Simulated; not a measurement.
Ac70+, configuration [Ar] 3d1.

Method: scalar-relativistic Kohn-Sham, exchange-only LDA, spin-polarised, spherical densities, point nucleus; open shells are filled with parallel spins first (spin-orbit coupling, left out, can overturn this in heavy ions); computed with a radial shooting solver on a logarithmic mesh with Libxc functionals.

Energy parts (hartree):
total: -20001.1890
kinetic: 24034.3815
electron-nucleus: -45825.7467
Hartree: 2006.8474
exchange: -216.6712

Orbitals (lengths in bohr, moments of r in powers of bohr):
\begin{tabular}{lrrr}
orbital & occ. & eigenvalue (hartree) & <r^4> \\ \hline
1s up & 1 & -4145.508 & 2.327e-07 \\
1s down & 1 & -4145.500 & 2.327e-07 \\
2s up & 1 & -932.7392 & 0.00003128 \\
2s down & 1 & -932.4687 & 0.00003125 \\
2p up & 3 & -816.9997 & 0.00002725 \\
2p down & 3 & -816.7686 & 0.00002723 \\
3s up & 1 & -363.1140 & 0.0008993 \\
3s down & 1 & -362.7823 & 0.0009007 \\
3p up & 3 & -329.8528 & 0.0009780 \\
3p down & 3 & -329.5271 & 0.0009798 \\
3d up & 1 & -305.0079 & 0.0006674 \\
3d down & 0 & -304.6024 & 0.0006693 \\
\end{tabular}

The highest occupied level is 3d up at -8299.7 eV. The density falls to 0.001 e/bohr^3 at r = 0.48 bohr. For comparison, the ionisation energy in NIST's Atomic Spectra Database is 8480 eV (theoretical). In exact Kohn-Sham theory the highest level is minus the ionisation energy, but local and semilocal functionals leave it too shallow, through self-interaction and a potential that decays too fast; potentials with the right tail come closer.

The calculation behind this took 0.14 s on one thread (processor not recorded).
